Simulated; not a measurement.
Two members of one family (Series MgX2), computed with an electronic-structure code in the gas phase. The two geometries come from different levels. Binding counts from free atoms in the multiplicity of their measured ground term, without zero-point energy. A dash marks a value that wasn't run or was left out as unsound. The structures are stationary points that may keep the symmetry of their start. Remarks come from the PBE and PBE0 runs and from stability tests at other levels; not every state was tested. HOMO above LUMO (over both spins in singlets and doublets, within one spin in higher multiplets; at PBE or PBE0), or a gap under 0.15 eV within one spin, warns that the state may not be the lowest or that an electron is smeared out.

First: Mg(OH)2 (singlet, charge 0, r2SCAN-D4/def2-TZVP geometry).

```xyz
5

Mg    0.022   -0.001    0.021
O     0.514    1.646   -0.356
H     0.594    2.558   -0.603
O    -0.419   -1.651    0.447
H    -0.711   -2.552    0.491
```

```csv
level,HOMO (eV),LUMO (eV),gap (eV),vertical IE (eV),vertical triplet (eV),binding per atom (eV)
PBE-D4/def2-TZVP,-6.24,-1.75,4.49,9.71,4.59,3.46
r2SCAN-D4/def2-TZVP,-6.56,-1.17,5.39,9.82,4.87,3.44
PBE0-D4/def2-SVP,-7.68,-0.89,6.79,–,–,3.34
PBE0-D4/def2-TZVP,-7.87,-0.99,6.88,10.14,5.15,3.34
CAM-B3LYP-D4/def2-TZVP,-9.44,-0.33,9.12,–,–,3.43
```

Remarks: gap within one spin near zero at PBE or PBE0 (+1 doublet), gap within one spin near zero at PBE or PBE0 (triplet).

Second: Mg(CCH)2 (singlet, charge 0, PBE-D4/def2-SVP geometry).

Cartesian coordinates in Å:
```
Mg -0.0037 -0.0044 -0.0034
C -0.9583 1.5232 -0.9307
C -1.5402 2.4585 -1.4936
H -2.0504 3.2772 -1.9861
C 0.9545 -1.5272 0.9281
C 1.5421 -2.4573 1.4936
H 2.0559 -3.2700 1.9921
```

Problem. Estimate how these quantities change from the first to the second (second minus first).

Solution. 
```
                 level  Δ HOMO (eV)  Δ LUMO (eV)  Δ gap (eV)  Δ vertical IE (eV)  Δ vertical triplet (eV)  Δ binding per atom (eV)
      PBE-D4/def2-TZVP        -0.30         0.19        0.49               -0.52                     0.10                     1.16
   r2SCAN-D4/def2-TZVP        -0.18        -0.05        0.13               -0.59                    -0.33                     1.04
      PBE0-D4/def2-SVP         0.06         0.13        0.07                   –                        –                     1.18
     PBE0-D4/def2-TZVP         0.18         0.19        0.00               -0.62                    -0.51                     1.14
CAM-B3LYP-D4/def2-TZVP         0.40         0.33       -0.06                   –                        –                     1.01
```

Remarks: gap within one spin near zero at PBE or PBE0 (+1 doublet), gap within one spin near zero at PBE or PBE0 (triplet).

Wall time of the runs: PBE0-D4/def2-SVP single point (2 runs, 5 to 7 atoms), 0.55 s each; CAM-B3LYP-D4/def2-TZVP single point (2 runs, 5 to 7 atoms), 1 to 1.4 s each; PBE-D4/def2-SVP relaxation (7 atoms), 2.1 s; PBE-D4/def2-TZVP single point (6 runs, 5 to 7 atoms), 0.7 to 28 s each; PBE0-D4/def2-TZVP single point (6 runs, 5 to 7 atoms), 1.3 to 39 s each; r2SCAN-D4/def2-TZVP single point (6 runs, 5 to 7 atoms), 1.6 to 12 s each; r2SCAN-D4/def2-TZVP relaxation (5 atoms), 12 s. They ran on 4 threads of AMD EPYC 7R43 or Arm Neoverse N1. Launch command: `dft run in.yaml --threads 4 --pin off --events-out ev --progress --plain --max-ram 3916MiB`. Each time covers all that its run computed. The hosts were shared with other jobs. The program was a development build.
